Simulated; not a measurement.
A set of 12 reactions (ligand exchange), with CCSD(T)/CBS values in kJ/mol:

```csv
reaction,ΔE
`[SiH3]C([SiH3])I` + `[OH][SnH]([F])[F]` → `[F][SnH]([F])[O][SiH3]` + `[SiH3]CI`,-91.8
`CS[SiH2][SiH2]N` + `[SiH3][SeH]` → `N[SiH2][Se][SiH3]` + `CS[SiH3]`,-79.7
`C[BH][GaH2]` + `F[SiH2]N[SiH3]` → `F[SiH2][N]([SiH3])[GaH2]` + `BC`,-81.0
`O[SiH2][SiH2]Br` + `C[SeH]` → `C[Se][SiH2]O` + `[SiH3]Br`,-70.2
`N=CC(O)=C[SiH3]` + `[OH][AlH][CH2]F` → `F[CH2][AlH][O][SiH3]` + `C=C(O)C=N`,-129.8
`[SiH3][GeH2][CH2]S` + `N=C(O)F` → `N=C(F)O[SiH3]` + `S[CH2][GeH3]`,-45.2
`[SiH3][SiH]1[CH2][GeH2]1` + `[CH3][Mg][OH]` → `[CH3][Mg][O][SiH3]` + `[CH2]1[SiH2][GeH2]1`,-110.1
`C[SiH](O)[SnH3]` + HBr → `[Br][SnH3]` + `C[SiH2]O`,-87.0
`BBO` + `CCN[SiH2]Cl` → `BN(CC)[SiH2]Cl` + `BO`,-163.1
`BN(C)C` + `N=C=N` → `BN=C=N` + `CNC`,49.1
`CC1([SiH3])C[SiH2]1` + `[OH][InH][Br]` → `[SiH3][O][InH][Br]` + `CC1C[SiH2]1`,-97.6
`B/N=C(/O)[SiH3]` + `CC(O)[SiH3]` → `BOC(C)[SiH3]` + `N=C(O)[SiH3]`,-43.6
```

Isolated molecules relaxed with PBE0-D4/def2-TZVP; ΔE leaves out vibrations. CCSD(T)/CBS is the MP2 limit (def2-TZVPP, def2-QZVPP) plus CCSD(T) − MP2 in def2-TZVPP, frozen cores. This one scheme is used for every species. DFT in def2-TZVPP. Elements past krypton have def2 core potentials. For Br, Ga, Ge, I, In, Mg, Se, Sn outer-core shells are correlated without core-valence functions, which leaves a few kJ/mol of doubt a bond. Scalar relativity is left out up to krypton. One conformer a species, not always the lowest.

Give the mean, mean absolute and largest difference (level minus CCSD(T)/CBS, kJ/mol) for: PBE-D4, PBE0-D4, ωB97X-V, ωB97M-V, B2PLYP, PBE, r2SCAN, HF/def2-TZVPP, SCS-MP2/def2-TZVPP, CCSD(T)/def2-TZVPP, HF/def2-QZVPP, MP2/def2-QZVPP, SCS-MP2/def2-QZVPP, HF/CBS(def2). (An estimate is asked.)

Computed: 
| level | mean | mean absolute | largest |
| --- | --- | --- | --- |
| PBE-D4 | 13.9 | 14.9 | 26.2 |
| PBE0-D4 | 8.9 | 10.0 | 18.1 |
| ωB97X-V | 1.4 | 3.0 | 7.1 |
| ωB97M-V | 0.4 | 1.1 | 4.5 |
| B2PLYP | -2.4 | 4.1 | -7.3 |
| PBE | 12.8 | 14.2 | 22.7 |
| r2SCAN | 3.2 | 4.5 | 10.3 |
| HF/def2-TZVPP | -16.5 | 18.8 | -32.9 |
| SCS-MP2/def2-TZVPP | -5.7 | 5.7 | -10.3 |
| CCSD(T)/def2-TZVPP | 0.2 | 1.8 | 4.8 |
| HF/def2-QZVPP | -17.8 | 20.1 | -35.1 |
| MP2/def2-QZVPP | -3.8 | 4.5 | -9.7 |
| SCS-MP2/def2-QZVPP | -6.2 | 6.2 | -10.9 |
| HF/CBS(def2) | -18.0 | 20.2 | -35.4 |

The largest T1 diagnostic in the set is 0.017, for `N=C=N` (customary mark 0.02).

CCSD(T)/CBS is a level of theory with its own doubt, and the functionals carry their triple-zeta basis error, so these figures describe this set and don't rank the functionals.

Wall-clock times of runs on species here (2 to 15 atoms): PBE-D4/def2-TZVPP single point (48 runs), 0.55 to 9.6 s each on 2 to 4 threads, plus one NVIDIA H100 GPU for 3 of the runs; wB97X-V/def2-TZVPP single point (48 runs), 1.1 to 20 s each on 2 to 4 threads, plus one NVIDIA H100 GPU for 3 of the runs; MP2/def2-QZVPP single point (40 runs), 3.4 to 57 s each on 2 to 4 threads, plus one NVIDIA H100 GPU for 3 of the runs; PBE0-D4/def2-TZVP vibrational analysis (37 runs), 3.5 s to 5 min each on 2 to 4 threads, plus one NVIDIA H100 GPU for one of the runs. They ran on various AMD EPYC, Arm Neoverse and Intel Xeon processors (where recorded). Some hosts and some GPUs were shared, so the times are rough. The program was a development build.
